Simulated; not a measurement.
```yaml
crystal:
  periodic: [false, false, false]
  atoms:
    - {symbol: C, position_ang: [-0.658883, 0.140228, 3.143528]}
    - {symbol: C, position_ang: [-0.678617, 0.134008, 1.928467]}
    - {symbol: Hf, position_ang: [-0.689830, 0.119558, -0.241940]}
    - {symbol: F, position_ang: [-2.446579, 0.424727, -0.858323]}
    - {symbol: C, position_ang: [0.614353, 1.685586, -0.988699]}
    - {symbol: C, position_ang: [1.354823, 2.556792, -1.400410]}
    - {symbol: C, position_ang: [-0.001853, -1.808667, -0.962806]}
    - {symbol: C, position_ang: [0.394809, -2.886293, -1.360531]}
    - {symbol: H, position_ang: [-0.639773, 0.145343, 4.210825]}
    - {symbol: H, position_ang: [2.006673, 3.321327, -1.761083]}
    - {symbol: H, position_ang: [0.744868, -3.832609, -1.709038]}
basis:
  gaussian: {orbitals: def2-TZVPP}
hamiltonian: {xc: {name: LC-wPBE}}
accuracy: high
```

```sh
$ dft run in.yaml --threads 4 --pin off --events-out ev --progress --plain --max-ram 11315MiB
```

Output, abridged:

```
Functional definition: LC-wPBE
5039 factors; integrals over basis functions are off by at most 1.3e-6 eV
1079 factors; integrals over basis functions are off by at most 1.3e-7 eV
mean field evaluation 1: about -10278.7453 eV, gradient 7.0e1 eV
mean field evaluation 2: about -10279.7273 eV, gradient 7.4e1 eV
mean field evaluation 4: about -10289.0293 eV, gradient 4.2e0 eV
mean field evaluation 8: about -10289.0836 eV, gradient 5.5e-1 eV
mean field evaluation 16: about -10289.0846 eV, gradient 3.3e-4 eV
mean field -10289.08462800 eV, -378.1168858871 hartree, gradient 4.6e-8 eV, S^2 0.000000; 0 other end points of the search recorded, 0 dependent functions left out
reference -10289.08462800 eV, -378.1168858871 hartree; 30, 30 occupied and 285, 285 virtual orbitals, 5039 factors
Total energy: -10289.08462800 eV, -378.1168858871 hartree
```

It took 31 s on 4 threads of an Arm Neoverse V1 on a shared host, with 3 GiB of host memory at the peak.
